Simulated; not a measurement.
Basis-set series for CH6FGaOSi (`O[SiH]([GaH2])CF`). Total charge 0; spin multiplicity 1. The structure was optimised at the PBE0-D4/def2-TZVP level. It is one conformer, not always the lowest.

```json
{"functional": "PBE0-D4", "basis": "def2-TZVPP", "functions": "267", "energy (Eh)": "-2430.65812", "HOMO (eV)": "-7.13", "LUMO (eV)": "-1.35"}
{"functional": "PBE0-D4", "basis": "def2-QZVPP", "functions": "510", "energy (Eh)": "-2430.72353", "HOMO (eV)": "-7.15", "LUMO (eV)": "-1.41"}
{"functional": "ωB97M-V", "basis": "def2-TZVPP", "functions": "267", "energy (Eh)": "-2431.05332", "HOMO (eV)": "-9.18", "LUMO (eV)": "0.38"}
{"functional": "ωB97M-V", "basis": "def2-QZVPP", "functions": "510", "energy (Eh)": "-2431.11648", "HOMO (eV)": "-9.19", "LUMO (eV)": "0.19"}
```

**Question.** Give the rows for def2-SVP. (Best estimate.)

**Answer.** Computed: 
| functional | basis | functions | energy (Eh) | HOMO (eV) | LUMO (eV) |
| --- | --- | --- | --- | --- | --- |
| PBE0-D4 | def2-SVP | 122 | -2430.04139 | -7.07 | -1.22 |
| ωB97M-V | def2-SVP | 122 | -2430.43020 | -9.08 | 0.56 |

Positive LUMOs are unbound and depend on the basis. Scalar relativity is left out up to krypton.

Wall-clock times of runs on this molecule (11 atoms): PBE0-D4/def2-SVP single point, 1.6 s; PBE0-D4/def2-QZVPP single point, 12 s; wB97M-V/def2-TZVPP single point, 16 s; PBE0-D4/def2-TZVP vibrational analysis, 3.4 min. They ran on 4 threads of Arm Neoverse V2. The hosts were shared with other jobs. The program was a development build.
